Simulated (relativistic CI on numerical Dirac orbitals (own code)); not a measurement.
Computed by Dirac-Coulomb-Breit CI, separate exchange-only KLI orbitals for each configuration, model QED (radiative potential, 1s self-energy scaled to tabulated hydrogen-like ionisation energies), unscaled Slater integrals (own radial code, finite nucleus).

Configuration list (outside the closed core [Ne]): 3s2 3p6 3d5, 3s2 3p5 3d6, 3s2 3p4 3d7, 3s 3p6 3d6, 3p6 3d7, 3s 3p5 3d7, 3s2 3p6 3d4 4s, 3s2 3p6 3d4 4p, 3s2 3p4 3d6 4s, 3s2 3p6 3d4 4d, 3s2 3p5 3d5 4s, 3s2 3p6 3d4 4f, 3s2 3p4 3d6 4p, 3s2 3p6 3d3 4s2, 3s2 3p5 3d5 4p, 3s 3p5 3d6 4s, 3s2 3p6 3d3 4s 4p, 3s2 3p6 3d3 4s 4d, 3s2 3p6 3d4 5s, 3s2 3p6 3d3 4p2, 3s2 3p5 3d4 4s2, 3s 3p6 3d5 4s, 3s2 3p6 3d4 5d, 3p6 3d6 4s, 3s2 3p6 3d4 5g, 3s2 3p4 3d5 4s2, 3s 3p6 3d4 4s2, 3s2 3p6 3d4 6s. Levels of other configurations are missing.

At this charge energies of transitions that change n are usually good to better than 1 %, and those within a shell (Δn = 0) to a few per cent.

Outline of the computed level scheme of Bh LXXXV. Lowest level of each configuration: 3s2 3p6 3d5 2D_5/2 at 0.00 eV; 3s2 3p5 3d6 4G°_11/2 at 904.25 eV.

Some strong electric-dipole decays among the lowest 45 levels: 3s2 3p5 3d6 2D°_5/2 → 3s2 3p6 3d5 2D_5/2 (1.0e+13 s⁻¹); 3s2 3p5 3d6 2P°_3/2 → 3s2 3p6 3d5 2D_5/2 (8.6e+12 s⁻¹); 3s2 3p5 3d6 4D°_7/2 → 3s2 3p6 3d5 2D_5/2 (2.9e+12 s⁻¹); 3s2 3p5 3d6 4D°_7/2 → 3s2 3p6 3d5 2D_5/2 (9.0e+11 s⁻¹); 3s2 3p5 3d6 2P°_3/2 → 3s2 3p6 3d5 2D_5/2 (1.7e+11 s⁻¹); 3s2 3p5 3d6 2P°_1/2 → 3s2 3p6 3d5 4D_3/2 (5.2e+10 s⁻¹); 3s2 3p5 3d6 2D°_5/2 → 3s2 3p6 3d5 4G_7/2 (4.7e+10 s⁻¹); 3s2 3p5 3d6 4G°_11/2 → 3s2 3p6 3d5 2H_11/2 (4.3e+10 s⁻¹).

LS names give the leading component of a level, which can be under half, so a name can repeat, a term be missing and a line seem to break the LS rules.

The calculation behind this took 15 s (wall time) on one thread (processor not recorded).
